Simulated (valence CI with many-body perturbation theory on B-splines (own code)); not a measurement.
## Level structure of Cf⁶⁷⁺

Method: valence CI with perturbative core correlation (CI+MBPT): three valence electrons over a frozen Dirac-Fock core [Ar] 3d10, radial functions for each j: 11 s, 11 p, 10 d, 8 f, 5 g, 2 h, with the one-electron correlation potential Σ1, the two-electron term Σ2, the three-electron term Σ3, Breit, model QED; selected CI, second order for the rest, scaled by the run's own slope (own B-spline code, finite nucleus).

No measured spectrum was set against this ion. As an estimate, large intervals hold to a few tenths of a per cent, small ones and those within an open d or f shell to about a per cent.

Levels 91 to 135 of 171, with energies above the lowest level, (4s^2 4p1/2) J=1/2. "Leading %" is the weight of the configuration and term that name the level; weights of strongly mixed levels are sums over their largest components and can fall short. In the jj column 3d3/2^4 stands for four electrons in 3d with j = 3/2. Lifetimes count E1, E2, E3, M1 and M2 decay at the calculated energies, and are blank where another channel may lead or the interval is too uncertain; long ones can be off by a factor of two.

```
No.  Configuration  Term     J  E (× 10³ cm⁻¹)  Leading %   Second component      g  Lifetime                 Leading jj
 91       4s 4p 4f    2F   5/2           13494         42   35 % 4s 4p 4f 2D  1.066    466 fs      4s 4p3/2 4f7/2 (79 %)
 92       4s 4p 4f    2D   3/2           13557         79   10 % 4s 4p 4f 4D  0.857    833 fs      4s 4p3/2 4f7/2 (89 %)
 93       4s 4p 4f    2F   7/2           13615         51   18 % 4s 4p 4f 2G  1.095    134 fs      4s 4p3/2 4f7/2 (84 %)
 94       4s 4p 4f    2G   9/2           13621         78   15 % 4s 4p 4f 4G  1.125    136 fs      4s 4p3/2 4f7/2 (96 %)
 95            4p3   2P°   3/2           13630         50       28 % 4p3 2D°  1.310   57.2 fs             4p3/2^3 (99 %)
 96         4p 4d2   4G°   5/2           13631         51    36 % 4p 4d2 2F°  0.747    370 fs       4p1/2 4d3/2^2 (99 %)
 97       4s 4p 4f    2D   5/2           13660         70    9 % 4s 4p 4f 4D  1.181    123 fs      4s 4p3/2 4f7/2 (94 %)
 98         4p 4d2   2P°   1/2           13848         48    37 % 4p 4d2 4D°  0.648    129 fs       4p1/2 4d3/2^2 (99 %)
 99         4p 4d2   2D°   3/2           13886         42    33 % 4p 4d2 4F°  0.792   64.7 fs       4p1/2 4d3/2^2 (99 %)
100         4s 4d2    4F   9/2           13890         61     30 % 4s 4d2 2G  1.245    344 fs          4s 4d5/2^2 (89 %)
101         4s 4d2    2D   5/2           13941         50     36 % 4s 4d2 4P  1.309    351 fs          4s 4d5/2^2 (93 %)
102         4s 4d2    2P   3/2           14020         46     40 % 4s 4d2 2D  1.070    357 fs          4s 4d5/2^2 (94 %)
103         4s 4d2    2F   7/2           14030         58     20 % 4s 4d2 2G  1.087    297 fs          4s 4d5/2^2 (88 %)
104         4s 4d2    2S   1/2           14071         63     18 % 4s 4d2 4P  1.880    384 fs          4s 4d5/2^2 (97 %)
105         4p 4d2   4G°   7/2           14379         47    13 % 4p 4d2 2G°  1.007    808 fs   4p1/2 4d3/2 4d5/2 (89 %)
106         4p 4d2   2H°   9/2           14401         44    23 % 4p 4d2 2G°  0.991    973 fs   4p1/2 4d3/2 4d5/2 (76 %)
107         4p 4d2   2D°   5/2           14401         22    19 % 4p 4d2 4F°  1.038    647 fs   4p1/2 4d3/2 4d5/2 (91 %)
108         4p 4d2   4D°   3/2           14436         39    19 % 4p 4d2 2D°  1.131    726 fs   4p1/2 4d3/2 4d5/2 (95 %)
109         4p 4d2   4P°   1/2           14459         50    28 % 4p 4d2 4D°  1.772    764 fs  4p1/2 4d3/2 4d5/2 (100 %)
110         4p 4d2   2F°   7/2           14562         22    17 % 4p 4d2 2G°  1.071    122 fs   4p1/2 4d3/2 4d5/2 (60 %)
111         4p2 4f   2F°   5/2           14580         17    12 % 4p 4d2 4D°  1.085    120 fs   4p1/2 4d3/2 4d5/2 (66 %)
112         4p2 4f   2G°   7/2           14590         54    33 % 4p2 4f 4G°  0.928    195 fs   4p1/2 4p3/2 4f5/2 (89 %)
113         4p2 4f   4G°   5/2           14610         44    22 % 4p2 4f 2D°  0.885    154 fs   4p1/2 4p3/2 4f5/2 (92 %)
114         4p2 4f   4F°   3/2           14626         56    13 % 4p2 4f 2D°  0.699    132 fs   4p1/2 4p3/2 4f5/2 (82 %)
115         4p 4d2   2P°   3/2           14660         19    18 % 4p2 4f 4F°  1.080    109 fs   4p1/2 4d3/2 4d5/2 (65 %)
116         4p2 4f   2H°   9/2           14690         36    21 % 4p2 4f 4G°  1.027    245 fs   4p1/2 4p3/2 4f5/2 (69 %)
117         4p2 4f   2F°   5/2           14695         35    10 % 4p2 4f 4F°  1.040    142 fs   4p1/2 4p3/2 4f5/2 (64 %)
118         4p2 4f   2D°   3/2           14718         38    26 % 4p2 4f 4D°  1.051    170 fs   4p1/2 4p3/2 4f5/2 (78 %)
119         4p2 4f   2P°   1/2           14730         62    34 % 4p2 4f 4D°  0.430    210 fs   4p1/2 4p3/2 4f5/2 (96 %)
120         4p2 4f   4D°   7/2           14762         32    18 % 4p2 4f 4G°  1.169    137 fs   4p1/2 4p3/2 4f5/2 (40 %)
121         4p2 4f   4F°   9/2           14836         50    34 % 4p2 4f 4G°  1.234    173 fs   4p1/2 4p3/2 4f7/2 (99 %)
122         4p2 4f   2D°   5/2           14854         52    33 % 4p2 4f 4D°  1.216    191 fs   4p1/2 4p3/2 4f7/2 (96 %)
123         4p2 4f   2H°  11/2           14864         63    33 % 4p2 4f 4G°  1.142    257 fs   4p1/2 4p3/2 4f7/2 (96 %)
124         4p2 4f   2F°   7/2           14866         63    10 % 4p2 4f 4F°  1.098    234 fs   4p1/2 4p3/2 4f7/2 (92 %)
125         4p2 4f   2G°   7/2           14870         30    22 % 4p2 4f 4D°  1.147    156 fs   4p1/2 4p3/2 4f7/2 (57 %)
126         4p2 4f   2G°   9/2           14876         61    12 % 4p2 4f 2H°  1.098    276 fs   4p1/2 4p3/2 4f7/2 (81 %)
127         4p2 4f   2P°   3/2           14948         50    34 % 4p2 4f 2D°  1.134    245 fs   4p1/2 4p3/2 4f7/2 (91 %)
128         4p2 4f   2F°   5/2           14956         50    22 % 4p2 4f 2D°  0.984    181 fs   4p1/2 4p3/2 4f7/2 (93 %)
129       4s 4d 4f   4H°   7/2           15116         85  12 % 4s 4d 4f 2G°  0.693    135 fs      4s 4d3/2 4f5/2 (99 %)
130       4s 4d 4f   4F°   3/2           15189         63  27 % 4s 4d 4f 2D°  0.577    107 fs      4s 4d3/2 4f5/2 (96 %)
131       4s 4d 4f   4H°   9/2           15192         48  30 % 4s 4d 4f 2H°  0.974    110 fs      4s 4d3/2 4f5/2 (93 %)
132       4s 4d 4f   4F°   5/2           15208         36  24 % 4s 4d 4f 2D°  1.003    112 fs      4s 4d3/2 4f5/2 (95 %)
133         4p 4d2   4D°   7/2           15281         34    28 % 4p 4d2 2F°  1.216    348 fs       4p1/2 4d5/2^2 (89 %)
134       4s 4d 4f   4G°   5/2           15282         61  23 % 4s 4d 4f 2F°  0.726    100 fs      4s 4d3/2 4f5/2 (94 %)
135         4p 4d2   2G°   9/2           15286         33    23 % 4p 4d2 4G°  1.110    423 fs       4p1/2 4d5/2^2 (89 %)
```

Where two levels of one J and parity lie close, their mixing, g and order are uncertain.

Cost: the calculation behind this took 88 s of wall time on one thread of Arm Neoverse V2. The host was shared, so the time is rough.
